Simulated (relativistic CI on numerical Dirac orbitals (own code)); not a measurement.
# Level scheme of Fr⁵²⁺

These numbers are calculated, not measured: Dirac-Coulomb-Breit CI, KLI orbitals optimised for each configuration, a model potential for QED, unscaled Slater integrals (own radial code, finite nucleus).

CI space (outside the closed core [Ar] 3d10): 4s2 4p5, 4s 4p6, 4s2 4p4 4d, 4s2 4p4 4f, 4s 4p5 4d, 4s 4p5 4f, 4s2 4p3 4d 4f, 4p6 4d, 4s 4p4 4d2, 4p6 4f, 4s 4p4 4f2, 4p5 4d 4f, 4s2 4p4 5s, 4s2 4p4 5p, 4s2 4p3 4f 5s, 4p6 5s, 4s 4p4 4d 5s, 4s2 4p4 5d, 4s 4p5 5s, 4s2 4p4 5f, 4s 4p5 5p, 4s2 4p4 5g, 4p5 4f 5s, 4s 4p5 5d, 4s 4p5 5f, 4s2 4p4 6s, 4s 4p5 5g, 4s2 4p3 4d2, 4s2 4p2 4d3, 4s2 4p2 4d2 4f, 4s 4p3 4d3, 4s 4p3 4d2 4f, 4s2 4p2 4d2 5s, 4p5 4d2, 4p4 4d3, 4p4 4d2 4f, 4p4 4d2 5s, 4p5 4d 5s, 4p4 4d 4f 5s, 4p4 4d 5s2, 4s2 4p3 5s2, 4s2 4p2 4d 5s2, 4s2 4p2 4f 5s2, 4s 4p3 4d 5s2, 4s 4p3 4f 5s2. Double excitations out of closed p, d and f shells are left out; levels of such configurations are missing from the list, as are those of other unlisted configurations, and high levels can miss mixing partners. These lack a partner that the ground configuration has and come out too high: 4s2 4p4 5p, 4s2 4p4 5d, 4s 4p5 5s, 4s2 4p4 5f, 4s 4p5 5p.

The lowest level is 4s2 4p5 2P°_3/2, with 99 % of that term; Hund's rules for 4s2 4p5 give 2P° with J = 3/2, in agreement.

| No. | Configuration | Term | J | E (10³ cm⁻¹) | % | Next component (%) | Landé g | Lifetime (s) |
| --- | --- | --- | --- | --- | --- | --- | --- | --- |
| 1 | 4s2 4p5 | 2P° | 3/2 | 0.0 | 99 | 1 4s2 4p3 4d2 2P° | 1.326 |  |
| 2 | 4s2 4p4 4d | 4D | 3/2 | 1584.4 | 35 | 33 2D | 1.178 | 1.79e-10 |
| 3 | 4s2 4p4 4d | 4D | 5/2 | 1615.7 | 38 | 23 2F | 1.181 | 1.18e-10 |
| 4 | 4s2 4p4 4d | 4P | 1/2 | 1618.1 | 50 | 27 2P | 1.709 | 2.17e-11 |
| 5 | 4s2 4p4 4d | 2F | 7/2 | 1634.9 | 35 | 29 4F | 1.109 | 6.38e-03 |
| 6 | 4s2 4p4 4d | 2D | 3/2 | 1722.5 | 64 | 19 4F | 0.838 | 2.20e-10 |
| 7 | 4s2 4p5 | 2P° | 1/2 | 1800.3 | 99 | 1 4s2 4p3 4d2 2P° | 0.655 | 8.97e-09 |
| 8 | 4s2 4p4 4d | 2F | 7/2 | 1966.9 | 48 | 42 4D | 1.249 | 1.90e-06 |
| 9 | 4s2 4p4 4d | 4F | 9/2 | 1978.3 | 68 | 32 2G | 1.256 | 2.20e-06 |
| 10 | 4s2 4p4 4d | 2P | 1/2 | 2011.9 | 57 | 22 2S | 1.198 | 6.13e-12 |
| 11 | 4s2 4p4 4d | 2D | 5/2 | 2112.6 | 55 | 21 4P | 1.210 | 5.80e-09 |
| 12 | 4s2 4p4 4d | 2P | 3/2 | 2166.2 | 39 | 34 2D | 1.199 | 1.09e-12 |
| 13 | 4s2 4p4 4d | 2D | 5/2 | 2200.1 | 55 | 17 4D | 1.176 | 7.67e-13 |
| 14 | 4s 4p6 | 2S | 1/2 | 2964.7 | 85 | 7 4s2 4p4 4d 4P | 1.999 | 4.94e-13 |
| 15 | 4s2 4p3 4d2 | 4F° | 3/2 | 3243.7 | 29 | 24 2D° | 0.883 | 2.84e-11 |
| 16 | 4s2 4p3 4d2 | 4D° | 1/2 | 3276.7 | 47 | 25 2P° | 0.194 | 1.19e-11 |
| 17 | 4s2 4p3 4d2 | 4F° | 5/2 | 3276.9 | 24 | 22 2F° | 0.986 | 2.21e-11 |
| 18 | 4s2 4p3 4d2 | 2G° | 7/2 | 3289.5 | 24 | 20 2F° | 1.050 | 5.81e-11 |
| 19 | 4s2 4p4 4d | 4D | 1/2 | 3329.7 | 80 | 15 2P | 0.187 | 2.31e-11 |
| 20 | 4s2 4p3 4d2 | 2P° | 3/2 | 3381.4 | 20 | 17 2D° | 1.401 | 2.77e-11 |
| 21 | 4s2 4p4 4d | 4F | 3/2 | 3381.9 | 33 | 32 4D | 0.937 | 1.04e-10 |
| 22 | 4s2 4p4 4d | 4F | 5/2 | 3419.6 | 48 | 37 2F | 0.983 | 9.56e-12 |
| 23 | 4s2 4p4 4d | 2G | 7/2 | 3430.2 | 59 | 25 2F | 1.002 | 1.72e-08 |
| 24 | 4s2 4p4 4d | 2D | 5/2 | 3601.5 | 49 | 26 2F | 1.132 | 2.04e-13 |
| 25 | 4s2 4p4 4d | 2P | 3/2 | 3607.2 | 44 | 25 2D | 1.228 | 2.14e-13 |
| 26 | 4s2 4p4 4d | 2S | 1/2 | 3616.6 | 33 | 30 2P | 1.762 | 1.38e-13 |
| 27 | 4s2 4p3 4d2 | 4G° | 9/2 | 3621.8 | 32 | 18 6F° | 1.181 | 4.67e-11 |
| 28 | 4s2 4p3 4d2 | 2F° | 7/2 | 3635.2 | 23 | 19 4F° | 1.194 | 1.58e-11 |
| 29 | 4s2 4p3 4d2 | 4D° | 5/2 | 3679.0 | 26 | 21 4P° | 1.416 | 2.91e-11 |
| 30 | 4s2 4p3 4d2 | 4D° | 3/2 | 3680.3 | 33 | 16 2D° | 1.146 | 3.68e-12 |
| 31 | 4s2 4p3 4d2 | 4P° | 1/2 | 3680.6 | 44 | 21 2S° | 1.700 | 3.94e-12 |
| 32 | 4s2 4p3 4d2 | 2F° | 5/2 | 3683.5 | 25 | 16 4D° | 1.086 | 4.10e-12 |
| 33 | 4s2 4p3 4d2 | 2H° | 11/2 | 3696.4 | 36 | 35 4G° | 1.158 | 6.08e-10 |
| 34 | 4s2 4p3 4d2 | 2F° | 7/2 | 3707.5 | 29 | 24 2G° | 1.123 | 6.48e-12 |
| 35 | 4s2 4p4 4d | 4D | 7/2 | 3735.0 | 45 | 38 4F | 1.300 | 9.23e-09 |
| 36 | 4s2 4p3 4d2 | 2G° | 9/2 | 3751.3 | 27 | 19 2H° | 1.068 | 3.96e-12 |
| 37 | 4s2 4p3 4d2 | 2G° | 7/2 | 3767.2 | 18 | 17 4F° | 1.117 | 1.61e-12 |
| 38 | 4s2 4p4 4d | 2P | 3/2 | 3776.7 | 49 | 20 4P | 1.288 | 4.95e-11 |
| 39 | 4s2 4p3 4d2 | 2D° | 5/2 | 3786.8 | 23 | 20 2F° | 1.119 | 1.35e-12 |
| 40 | 4s2 4p4 4d | 2F | 5/2 | 3798.6 | 46 | 20 4P | 1.131 | 9.45e-09 |
| 41 | 4s2 4p4 4d | 2G | 9/2 | 3800.1 | 67 | 31 4F | 1.175 | 1.66e-08 |
| 42 | 4s2 4p3 4d2 | 2P° | 3/2 | 3808.2 | 24 | 18 4F° | 1.188 | 1.12e-12 |
| 43 | 4s2 4p4 4d | 2D | 5/2 | 3828.8 | 52 | 29 4P | 1.257 | 1.21e-10 |
| 44 | 4s2 4p3 4d2 | 2F° | 5/2 | 3830.5 | 31 | 19 2D° | 0.995 | 2.18e-12 |
| 45 | 4s2 4p3 4d2 | 4F° | 3/2 | 3842.0 | 24 | 22 2D° | 1.099 | 1.46e-12 |
| 46 | 4s2 4p3 4d2 | 2P° | 1/2 | 3863.9 | 37 | 30 4D° | 0.654 | 2.11e-12 |
| 47 | 4s2 4p4 4d | 2F | 7/2 | 3871.0 | 74 | 14 4F | 1.145 | 1.44e-08 |
| 48 | 4s2 4p4 4f | 2F° | 5/2 | 3917.9 | 40 | 36 4F° | 0.994 | 1.78e-12 |
| 49 | 4s2 4p4 4f | 2D° | 3/2 | 3940.0 | 36 | 29 4D° | 0.877 | 1.63e-12 |
| 50 | 4s2 4p4 4f | 4F° | 7/2 | 3970.7 | 44 | 18 2F° | 1.149 | 1.22e-12 |
| 51 | 4s2 4p4 4f | 4D° | 1/2 | 3975.9 | 52 | 26 2P° | 0.298 | 1.30e-12 |
| 52 | 4s2 4p4 4f | 4G° | 11/2 | 3988.4 | 37 | 20 4s2 4p3 4d2 4G° | 1.217 | 1.50e-10 |
| 53 | 4s2 4p4 4d | 2D | 3/2 | 4021.8 | 65 | 14 2P | 0.869 | 6.36e-13 |
| 54 | 4s2 4p4 4f | 2D° | 5/2 | 4021.9 | 17 | 15 4s2 4p3 4d2 2D° | 1.211 | 5.64e-12 |
| 55 | 4s2 4p4 4f | 4F° | 9/2 | 4027.0 | 41 | 34 2G° | 1.217 | 3.25e-12 |
| 56 | 4s2 4p4 4f | 2F° | 7/2 | 4062.1 | 28 | 18 4s2 4p3 4d2 2F° | 1.179 | 4.53e-12 |
| 57 | 4s2 4p4 4f | 2G° | 9/2 | 4062.1 | 27 | 20 2H° | 1.089 | 5.18e-13 |
| 58 | 4s2 4p4 4d | 2P | 1/2 | 4067.2 | 65 | 29 2S | 1.103 | 4.54e-13 |
| 59 | 4s2 4p4 4f | 2D° | 3/2 | 4084.3 | 43 | 30 2P° | 1.060 | 2.88e-12 |
| 60 | 4s2 4p4 4f | 2F° | 5/2 | 4092.5 | 40 | 12 4G° | 0.988 | 9.54e-13 |
| 61 | 4s2 4p4 4f | 2F° | 7/2 | 4102.6 | 29 | 16 2G° | 1.182 | 1.75e-12 |
| 62 | 4s2 4p4 4f | 4G° | 11/2 | 4149.2 | 30 | 18 4s2 4p3 4d2 4G° | 1.195 | 1.11e-12 |
| 63 | 4s2 4p3 4d2 | 4F° | 9/2 | 4172.7 | 30 | 20 2G° | 1.188 | 8.51e-13 |
| 64 | 4s2 4p3 4d2 | 2P° | 1/2 | 4205.7 | 46 | 24 4D° | 0.862 | 8.21e-13 |
| 65 | 4s2 4p4 4f | 2D° | 5/2 | 4206.2 | 21 | 17 2F° | 1.125 | 1.44e-12 |
| 66 | 4s2 4p4 4f | 2F° | 7/2 | 4214.9 | 43 | 13 4D° | 1.160 | 1.58e-12 |
| 67 | 4s2 4p3 4d2 | 2P° | 3/2 | 4273.6 | 31 | 22 2D° | 1.301 | 1.59e-12 |
| 68 | 4s2 4p3 4d2 | 2F° | 5/2 | 4319.2 | 20 | 18 2D° | 1.097 | 7.14e-13 |
| 69 | 4s2 4p3 4d2 | 2F° | 7/2 | 4360.2 | 20 | 17 2G° | 1.120 | 4.95e-13 |
| 70 | 4s2 4p3 4d2 | 2P° | 3/2 | 4364.1 | 26 | 26 2D° | 1.237 | 5.14e-13 |

Energies count from the lowest computed level; ° marks odd parity; lifetimes are radiative, by E1, M1, E2, M2, E3 decay to levels of this space only.

The mean weight of the leading LS term, summed over parents, in these 70 levels is 42 %, and that of the leading jj configuration (from the same eigenvectors) 88 %, so jj coupling describes them better and the LS labels are nominal.

At this charge energies of transitions that change n are usually good to better than 1 %, and those within a shell (Δn = 0) to a few per cent.

LS names give the leading component of a level, which can be under half, so a name can repeat, a term be missing and a line seem to break the LS rules.

Cost: the calculation behind this took 14 s of wall time on one thread of AMD EPYC 9R45 (Zen 5). The host was shared, so the time is rough.
